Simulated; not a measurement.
`CC(C)(C)C(=O)O` and `CC(C)(C)[O][Ge][Cl]` differ in one atom or group.

PBE0-D4/def2-TZVP geometries, multiplicity 1. Each molecule was computed in one conformer, which needn't be the lowest.

Scalar relativity is left out up to krypton.

```csv
property,`CC(C)(C)C(=O)O`
HOMO energy (PBE/def2-TZVPP) / eV,-6.27
LUMO energy (B3LYP/def2-TZVPP) / eV,0.02
HOMO–LUMO gap (B3LYP/def2-TZVPP) / eV,7.68
size of the dipole moment (B3LYP/def2-TZVPP) / D,1.72
LUMO energy (ωB97M-V/def2-TZVPP) / eV,2.37
HOMO–LUMO gap (ωB97M-V/def2-TZVPP) / eV,12.69
```

Question: What does the change do to each property? (An estimate is asked.)

Answer: the program gave:
| property | `CC(C)(C)[O][Ge][Cl]` | shift |
| --- | --- | --- |
| HOMO energy (PBE/def2-TZVPP) / eV | -6.58 | -0.31 |
| LUMO energy (B3LYP/def2-TZVPP) / eV | -2.35 | -2.37 |
| HOMO–LUMO gap (B3LYP/def2-TZVPP) / eV | 5.20 | -2.48 |
| size of the dipole moment (B3LYP/def2-TZVPP) / D | 1.66 | -0.06 |
| LUMO energy (ωB97M-V/def2-TZVPP) / eV | -0.20 | -2.57 |
| HOMO–LUMO gap (ωB97M-V/def2-TZVPP) / eV | 9.68 | -3.01 |

With PBE0 the HOMO rises by 0.15 eV and the LUMO falls by 2.46 eV, so the gap narrows by about 2.61 eV. PBE moves the HOMO by -0.31 eV and ωB97M-V by 0.44 eV. Dipoles are sizes alone; their direction can turn.

B3LYP here is the variant with VWN-RPA as its local correlation; programs differ in this.

Positive LUMOs are unbound, so they and the gaps depend on the basis.

Wall-clock times of runs on species here (16 to 17 atoms): PBE0-D4/def2-TZVPP single point (2 runs), 6.5 to 13 s each on one NVIDIA H100 GPU, with 2 to 4 threads; PBE0-D4/def2-TZVP vibrational analysis, 2.3 min on one NVIDIA H100 GPU, with 4 threads. The processor was AMD EPYC 7R13. The hosts and some GPUs were shared, and the program was a development build.
